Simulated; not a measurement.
`C[CH](C)[AlH][SH]` and `CC(C)[CH2][AlH2]` differ in one atom or group.

PBE0-D4/def2-TZVP geometries, multiplicity 1. Each molecule was computed in one conformer, which needn't be the lowest.

```tsv
property	`C[CH](C)[AlH][SH]`
HOMO–LUMO gap (ωB97M-V/def2-TZVPP) / eV	10.17
HOMO–LUMO gap (B3LYP/def2-TZVPP) / eV	6.01
LUMO energy (B3LYP/def2-TZVPP) / eV	-1.18
LUMO energy (PBE0/def2-TZVPP) / eV	-0.98
size of the dipole moment (ωB97M-V/def2-TZVPP) / D	1.87
HOMO–LUMO gap (PBE0/def2-TZVPP) / eV	6.40
```

Problem. Give the same properties after the change, and the shifts. (Best estimate.)

Solution. The program gave:
| property | `CC(C)[CH2][AlH2]` | shift |
| --- | --- | --- |
| HOMO–LUMO gap (ωB97M-V/def2-TZVPP) / eV | 10.04 | -0.13 |
| HOMO–LUMO gap (B3LYP/def2-TZVPP) / eV | 5.84 | -0.17 |
| LUMO energy (B3LYP/def2-TZVPP) / eV | -1.48 | -0.30 |
| LUMO energy (PBE0/def2-TZVPP) / eV | -1.26 | -0.28 |
| size of the dipole moment (ωB97M-V/def2-TZVPP) / D | 0.86 | -1.01 |
| HOMO–LUMO gap (PBE0/def2-TZVPP) / eV | 6.26 | -0.14 |

With PBE0 the HOMO falls by 0.14 eV and the LUMO falls by 0.28 eV, so the gap narrows by about 0.14 eV. PBE moves the HOMO by -0.12 eV and ωB97M-V by -0.19 eV. The zero-point energy changes by 64.0 kJ/mol with +6 modes. Dipoles are sizes alone; their direction can turn.

B3LYP here is the variant with VWN-RPA as its local correlation; programs differ in this.

Positive LUMOs are unbound, so they and the gaps depend on the basis.

Wall times of runs on species here (14 to 16 atoms): PBE0-D4/def2-TZVPP single point (2 runs), 4.7 to 12 s each; B97M-V/def2-TZVPP single point (2 runs), 15 to 19 s each; wB97M-V/def2-TZVPP single point (2 runs), 18 to 35 s each; PBE0-D4/def2-TZVP relaxation (2 runs), 32 s to 2.6 min each; PBE0-D4/def2-TZVP vibrational analysis (2 runs), 4.6 to 8.3 min each. They ran on 4 threads of Arm Neoverse V1 (where recorded). Some hosts were shared with other jobs. The program was a development build.
